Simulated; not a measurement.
Wavefunction ladder for CH₅AlOSe, SMILES `[AlH2][O]C[SeH]`

```xyz
9

Al   -1.3870    0.2042    0.3710
O    -0.1968    0.9504   -0.7099
C     1.0364    0.5017   -0.3971
Se    0.8460   -1.2063    0.7245
H    -1.6144    0.9309    1.7631
H    -2.4886   -0.6943   -0.3260
H     1.6439    0.2148   -1.2598
H     1.6123    1.1511    0.2740
H     0.5482   -2.0525   -0.4398
```

The species carries charge 0 and has multiplicity 1. Correlated methods include outer-core shells of Se, which these sets cover unevenly. Scalar relativity is left out up to krypton. All single points use the PBE0-D4/def2-TZVP geometry. It is one conformer, not always the lowest. Frozen core, restricted reference, the Gaussian-basis code of the program.

| basis | HF (Eh) | MP2 corr. | CCSD corr. | (T) | CCSD(T) total |
| --- | --- | --- | --- | --- | --- |
| def2-SVP | -2756.96218 | -0.63346 | -0.66744 | -0.01859 | -2757.64821 |
| def2-TZVPP | -2757.48509 | -0.77258 | -0.80236 | -0.03114 | -2758.31859 |
| def2-QZVPP | -2757.54532 | -1.11235 | – | – | – |

Wall times of runs on this molecule (9 atoms): PBE0-D4/def2-SVP single point, 1.3 s; CCSD(T)/def2-SVP single point, 4.1 s; PBE0-D4/def2-TZVP relaxation, 31 s; PBE0-D4/def2-TZVP vibrational analysis, 2 min. They ran on 4 threads of Intel Xeon Platinum 8259CL. The hosts were shared with other jobs. The program was a development build.
